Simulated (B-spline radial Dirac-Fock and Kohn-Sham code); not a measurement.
In the model described below, an M1 (3s) vacancy in the Es⁴⁺ ion, [Rn] 5f9, inside a Watson sphere of charge -4 and radius 2.4 Å (a model of the Madelung potential; inside it an electron's potential energy is raised by 24.0 eV), lives for 0.032 fs, which corresponds to a natural width of 20.4 eV. Out of 1000 such holes, about 9.0 decay by emitting a photon, 901 by a Coster-Kronig transition that moves the hole within the M shell, and the rest by ordinary Auger emission. The strongest X-ray line is M1-N2 at 5295.3 eV, with 40 % of the radiative rate. The strongest electron group is M1-M3N7 near 1088 eV, with 25 % of the non-radiative rate. The Coster-Kronig yields by final subshell (the deeper hole where both stay in the shell) are M2 0.078, M3 0.599, M4 0.098, M5 0.127. Independent-particle models tend to overestimate Coster-Kronig rates.

Model: a relativistic independent-particle model: LDA orbitals of the hole state, radiative multipoles to third order, Auger rates from the Coulomb interaction with a continuum orbital, Dirac-Fock energies. Program: a radial B-spline solver.

Values without a named source are computed, but for edge energies of neutral atoms, which are taken from tables.
